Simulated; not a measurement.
Values are calculated unless marked as measured or tabulated.
Th1.5+, 88.5 electrons, occupied as [Rn] 5f0.5 6d1 7s1 (fractional occupations, a model configuration). Code: a radial shooting solver on a logarithmic mesh with Libxc functionals. Model: scalar-relativistic Kohn-Sham, BLYP, spin-unpolarised, spherical densities, finite nucleus; Fermi nuclear charge, rms radius 5.7848 fm.

Radial electron density D(r) = 4 pi r^2 rho(r):

```
   r/bohr * D(r) (the largest magnitude, 175, reaches the edge; | marks zero)
0.0008972 |    *
 0.001053 |      *
 0.001236 |       *
 0.001438 |         *
 0.001688 |           *
 0.001981 |              *
 0.002325 |                *
 0.002706 |                   *
 0.003176 |                       *
 0.003727 |                          *
 0.004339 |                              *
 0.005091 |                                 *
 0.005975 |                                    *
 0.007011 |                                      *
 0.008162 |                                       *
 0.009579 |                                        *
  0.01124 |                                       *
  0.01319 |                                     *
  0.01536 |                                   *
  0.01802 |                                   *
  0.02115 |                                    *
  0.02482 |                                       *
  0.02889 |                                            *
   0.0339 |                                                  *
  0.03979 |                                                      *
  0.04632 |                                                      *
  0.05436 |                                                   *
  0.06379 |                                              *
  0.07485 |                                           *
  0.08714 |                                            *
   0.1023 |                                                 *
     0.12 |                                                    *
   0.1408 |                                                 *
   0.1639 |                                         *
   0.1924 |                                 *
   0.2258 |                               *
   0.2628 |                                  *
   0.3084 |                                     *
    0.362 |                                *
   0.4248 |                       *
   0.4945 |                *
   0.5803 |            *
    0.681 |          *
   0.7992 |         *
   0.9303 |       *
    1.092 |    *
    1.281 |   *
    1.504 |  *
     1.75 | *
    2.054 | *
     2.41 |*
    2.806 |*
    3.293 *
    3.864 *
    4.535 *
    5.279 *
    6.195 *
     7.27 *
    8.532 *
    9.932 *
```

D(r) has 4 maxima, at r = 0.00898, 0.0438, 0.122, 0.304 bohr, and minima at 0.0179, 0.0773, 0.217 bohr, inside which lie 1.85, 10.88, 30.18 electrons.

The calculation behind this took 0.19 s (wall time) on one thread (processor not recorded).
